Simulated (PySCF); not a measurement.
# Electron correlation in Ru (ruthenium, neutral)

[Kr] 4d7 5p1, one real determinant (an excited configuration). Computed with PySCF 2.14 in x2c-TZVPPall (8s6p6d2f1g, 79 functions), with the spin-free X2C one-electron Hamiltonian (Gaussian nucleus). Frozen: [Ar] 3d10; 16 electrons correlated.

| level | correlation energy (mhartree) |
| --- | --- |
| CCSD | -462.81 |
| (T) | -14.70 |
| CCSD(T) | -477.51 |

Diagnostics: T1 = 0.015, D1 = 0.0668, largest double amplitude 0.057.

The real determinant used has ⟨L²⟩ near 14 against 20 for a pure G term, so it mixes terms.

Cost of the coupled-cluster step: roughly 50 core-seconds, for 16 correlated electrons.

Iterations:

```
CC2 = 0
CCSD nocc = (np.int64(10), np.int64(6)), nmo = (65, 65)
frozen orbitals [[0, 1, 2, 3, 4, 5, 6, 7, 8, 9, 10, 11, 12, 13], [0, 1, 2, 3, 4, 5, 6, 7, 8, 9, 10, 11, 12, 13]]
max_cycle = 100
direct = 0
conv_tol = 1e-08
conv_tol_normt = 1e-06
diis_space = 8
diis_start_cycle = 0
Init t2, MP2 energy = -0.462190824595159
Init E_corr(UCCSD) = -0.462190824616665
cycle = 1  E_corr(UCCSD) = -0.453033918984861  dE = 0.00915690563  norm(t1,t2) = 0.0645793
cycle = 2  E_corr(UCCSD) = -0.461206577119828  dE = -0.00817265813  norm(t1,t2) = 0.0243775
cycle = 3  E_corr(UCCSD) = -0.46150379793137  dE = -0.000297220812  norm(t1,t2) = 0.0153159
cycle = 4  E_corr(UCCSD) = -0.462752738896126  dE = -0.00124894096  norm(t1,t2) = 0.00934076
cycle = 5  E_corr(UCCSD) = -0.462770048381021  dE = -1.73094849e-05  norm(t1,t2) = 0.00385477
cycle = 6  E_corr(UCCSD) = -0.462670373312444  dE = 9.96750686e-05  norm(t1,t2) = 0.00232639
cycle = 7  E_corr(UCCSD) = -0.4627905207476  dE = -0.000120147435  norm(t1,t2) = 0.00139486
cycle = 8  E_corr(UCCSD) = -0.462820623163776  dE = -3.01024162e-05  norm(t1,t2) = 0.00105015
cycle = 9  E_corr(UCCSD) = -0.462779459930676  dE = 4.11632331e-05  norm(t1,t2) = 0.000834324
cycle = 10  E_corr(UCCSD) = -0.462789241948633  dE = -9.78201796e-06  norm(t1,t2) = 0.000635717
cycle = 11  E_corr(UCCSD) = -0.462805847332894  dE = -1.66053843e-05  norm(t1,t2) = 0.000549277
cycle = 12  E_corr(UCCSD) = -0.462807139836397  dE = -1.2925035e-06  norm(t1,t2) = 0.000723024
cycle = 13  E_corr(UCCSD) = -0.462801801004369  dE = 5.33883203e-06  norm(t1,t2) = 0.000486368
cycle = 14  E_corr(UCCSD) = -0.462806065298431  dE = -4.26429406e-06  norm(t1,t2) = 0.00027769
cycle = 15  E_corr(UCCSD) = -0.462806944022899  dE = -8.78724469e-07  norm(t1,t2) = 0.000156694
cycle = 16  E_corr(UCCSD) = -0.462808951524282  dE = -2.00750138e-06  norm(t1,t2) = 9.86366e-05
cycle = 17  E_corr(UCCSD) = -0.462810841360265  dE = -1.88983598e-06  norm(t1,t2) = 6.86574e-05
cycle = 18  E_corr(UCCSD) = -0.462810845917261  dE = -4.55699589e-09  norm(t1,t2) = 5.0749e-05
cycle = 19  E_corr(UCCSD) = -0.462811196496485  dE = -3.50579225e-07  norm(t1,t2) = 4.04246e-05
cycle = 20  E_corr(UCCSD) = -0.462811603485565  dE = -4.0698908e-07  norm(t1,t2) = 2.80961e-05
cycle = 21  E_corr(UCCSD) = -0.46281168867674  dE = -8.51911746e-08  norm(t1,t2) = 1.81765e-05
cycle = 22  E_corr(UCCSD) = -0.462811761432334  dE = -7.27555942e-08  norm(t1,t2) = 2.58602e-05
cycle = 23  E_corr(UCCSD) = -0.462811646496347  dE = 1.14935987e-07  norm(t1,t2) = 1.54936e-05
cycle = 24  E_corr(UCCSD) = -0.462811433667606  dE = 2.12828742e-07  norm(t1,t2) = 8.62425e-06
cycle = 25  E_corr(UCCSD) = -0.462811211321192  dE = 2.22346414e-07  norm(t1,t2) = 5.26311e-06
cycle = 26  E_corr(UCCSD) = -0.462811233640293  dE = -2.23191013e-08  norm(t1,t2) = 3.5926e-06
cycle = 27  E_corr(UCCSD) = -0.462811310402747  dE = -7.6762454e-08  norm(t1,t2) = 2.47809e-06
cycle = 28  E_corr(UCCSD) = -0.462811309043641  dE = 1.35910655e-09  norm(t1,t2) = 1.62309e-06
cycle = 29  E_corr(UCCSD) = -0.462811315218872  dE = -6.17523183e-09  norm(t1,t2) = 1.24358e-06
cycle = 30  E_corr(UCCSD) = -0.46281130717135  dE = 8.04752198e-09  norm(t1,t2) = 8.97152e-07
UCCSD converged
E(UCCSD) = -4528.34218409735  E_corr = -0.4628113071713504
UCCSD(T) correction = -0.0147021687317642
```

The basis was made for the ground configuration and has no added diffuse functions, which can raise the energy of the promoted electron.

The reference is one real determinant that mixes LS terms of this configuration.

This basis was not built for core-valence correlation, so the inner-shell part is incomplete.
